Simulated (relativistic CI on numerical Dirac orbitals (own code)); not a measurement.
Calculated at this level of theory: Dirac-Coulomb-Breit CI, KLI orbitals optimised for each configuration, QED by a radiative potential, unscaled Slater integrals (own radial code, finite nucleus).

The strongest absorption lines from the ground level of an ion, among the configurations computed and to levels below about 6980 eV (vacuum wavelength in nm, gf): 0.21689 (0.31), 0.21797 (1.2), 0.21833 (0.31), 0.37643 (1.6), 0.37928 (1.3), 0.38017 (1.9), 1.2610 (1), 1.2705 (0.52).

(1) Which ion is it?
A. Rg96+
B. Rg92+
C. Rg94+
D. Lr86+

Answers

(1) C. Rg94+ has 17 electrons and the ground level 3s²3p⁵ ²P°3/2; the strongest line goes to 3s²3p⁴3d ²D5/2. The pattern of lines fixes the number of electrons, and along that sequence the line energies rise steadily with the charge (about as its square where n changes within one kind of shell, about linearly where n is kept but much faster in heavy ions where fine structure, which grows about as Z⁴, sets the gap, and irregularly where shells cross), which fixes Z. Configurations outside the model, such as inner-shell arrays, can give stronger lines. At this charge energies of transitions that change n are usually good to better than 1 %, and those within a shell (Δn = 0) to a few per cent.

LS names give the leading component of a level, which can be under half, so a name can repeat, a term be missing and a line seem to break the LS rules.

The run behind this took 1.2 s on one thread of Arm Neoverse V2. The host was shared with other jobs, which can slow a run.
